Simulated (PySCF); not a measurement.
Input of a run (PBE0-D3(BJ)/def2-SVP geometry optimisation, gas phase (PySCF 2.14.0)), started from a GFN2-xTB structure with every atom displaced at random (by about 0.03 Å):
```
{"job": {"xc": "PBE0", "basis": "def2-SVP", "d3": "d3bj", "grid": 1, "maxiter": 40, "shake": 0.03, "kind": "geom"}, "charge": 0, "multiplicity": 1}
Al    -0.310620    -0.744700    -1.162850
C     -1.639590     0.221350    -2.447800
C      0.334220    -2.496730    -1.484340
O     -0.853490    -0.452450     0.557680
C     -2.048070    -1.075260     1.210570
Al     0.344440     0.712200     1.167450
C     -0.359270     2.520140     1.466320
C      1.641650    -0.219990     2.415300
O      0.925720     0.514050    -0.514590
C      2.050570     1.015970    -1.207560
H     -2.609750    -0.295100    -2.461120
H     -1.209350     0.207160    -3.440180
H     -1.935470     1.314720    -2.256580
H     -0.420080    -3.147710    -1.845380
H      0.787290    -3.018350    -0.570450
H      1.197500    -2.441940    -2.177830
H     -2.933450    -0.413870     1.123510
H     -1.836510    -1.130750     2.322540
H     -2.237970    -2.070510     0.835180
H     -0.971280     2.609170     2.446420
H      0.359430     3.276290     1.479470
H     -1.080630     2.816800     0.687870
H      2.102870    -1.102840     1.980100
H      1.075620    -0.521160     3.336240
H      2.443250     0.404140     2.752990
H      1.831320     2.085360    -1.574640
H      2.905160     0.983690    -0.512010
H      2.316510     0.427300    -2.071780
```

Output (energies in Eh, forces in Eh/bohr):
```
step   0  E = -873.83967579  max force = 0.070505
step   1  E = -873.87093898  max force = 0.012440
step   2  E = -873.87305432  max force = 0.006222
step   3  E = -873.87363794  max force = 0.002999
step   4  E = -873.87379712  max force = 0.002074
step   5  E = -873.87388010  max force = 0.001544
step   6  E = -873.87391480  max force = 0.001101
step   7  E = -873.87393621  max force = 0.000575
step   8  E = -873.87394688  max force = 0.000467
step   9  E = -873.87395482  max force = 0.000503
step  10  E = -873.87396278  max force = 0.000603
step  11  E = -873.87397406  max force = 0.000604
step  12  E = -873.87399337  max force = 0.000881
step  13  E = -873.87402518  max force = 0.000902
step  14  E = -873.87405686  max force = 0.000896
step  15  E = -873.87407896  max force = 0.000730
step  16  E = -873.87409543  max force = 0.000586
step  17  E = -873.87410567  max force = 0.000480
step  18  E = -873.87411339  max force = 0.000511
step  19  E = -873.87411911  max force = 0.000359
optimisation converged
```

Task: Summarise the run.

Result: The energy falls by 0.937 eV over 20 energy and gradient evaluations, the largest force component goes from 0.0705 to 3.6e-04 Eh/bohr, and the atoms move by 0.189 Å rms after alignment. The bond that changes most is Al1–C2 (ends: aluminium bonded to 2 C and 2 O; carbon bonded to Al and 3 H), which shortens by 0.125 Å. Bonds longer at the end by more than 0.005 Å: 11 of 28; shorter: 12. Among the angles that change most is Al1–C2–H13, from 120.2° to 111.8°. Among the dihedrals that turn most is C2–Al1–C3–H16, from 84° to 60°. The energy never rose by more than 1e-6 Eh on the way. The first step brought 91 % of the lowering.

Task: What are the final bond lengths?

Result: Al1–C2 1.961 Å, Al1–C3 1.960 Å, Al1–O4 1.870 Å, Al1–O9 1.870 Å, C2–H11 1.104 Å, C2–H12 1.104 Å, C2–H13 1.103 Å, C3–H14 1.104 Å, C3–H15 1.103 Å, C3–H16 1.104 Å, O4–C5 1.405 Å, O4–Al6 1.870 Å, C5–H17 1.103 Å, C5–H18 1.102 Å, C5–H19 1.102 Å, Al6–C7 1.961 Å, Al6–C8 1.960 Å, Al6–O9 1.869 Å, C7–H20 1.104 Å, C7–H21 1.104 Å, C7–H22 1.103 Å, C8–H23 1.103 Å, C8–H24 1.104 Å, C8–H25 1.104 Å, O9–C10 1.404 Å, C10–H26 1.103 Å, C10–H27 1.102 Å, C10–H28 1.102 Å. Numbering counts from 1 in the input's order; the species is (Me2Al-mu-OMe)2, C6H18Al2O2.

The run used 238 basis functions and 115 SCF cycles in all. On 2 threads of an Intel Xeon 6975P-C, shared host with 192 logical CPUs at a one-minute load of 97, this took 5.2 min wall, 13 min CPU and 1.7 GiB of memory at its peak.

No frequency check. One conformer, not necessarily the lowest.
